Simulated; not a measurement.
Reactions of CH8SeSi2, SMILES `C[SiH2][Se][SiH3]`.

Isolated molecules relaxed with PBE0-D4/def2-TZVP; ΔE leaves out vibrations. CCSD(T)/CBS adds triple-zeta CCSD(T) − MP2 to the extrapolated MP2 energy (def2 sets, frozen cores). This one scheme is used for every species. For Se outer-core shells are correlated without core-valence functions, which leaves a few kJ/mol of doubt a bond. Scalar relativity is left out up to krypton. One conformer a species, not always the lowest.

| reaction | CCSD(T)/CBS(def2) (eV) |
| --- | --- |
| `C[SiH2][Se][SiH3]` + `BN(C)CN` → `NC[Se][SiH3]` + `BN(C)[SiH2]C` | ? |
| `C[SiH2][Se][SiH3]` + `C[Se]C#N` → `C[SiH2][Se][Se]C` + `N#C[SiH3]` | -0.17 |
| `C[SiH2][Se][SiH3]` → `[SiH3]C[SiH2][SeH]` | 0.66 |
| `C[SiH2][Se][SiH3]` + H₂O → `O[SiH2][Se][SiH3]` + CH₄ | -0.98 |

(1) Fill in the missing values. (Estimate.)

Largest T1 diagnostic: 0.013, for `N#C[SiH3]`.

Answers

(1) Computed: `C[SiH2][Se][SiH3]` + `BN(C)CN` → `NC[Se][SiH3]` + `BN(C)[SiH2]C`: +0.26 eV.

Wall-clock times of runs on species here: PBE0-D4/def2-TZVP vibrational analysis (9 runs), 0.8 s to 4.2 min each. They ran on 2 to 4 threads of Arm Neoverse V2 or Intel Xeon Platinum 8581C (where recorded), plus one NVIDIA H100 GPU for one of the runs. Some shared hosts and GPUs; development build.
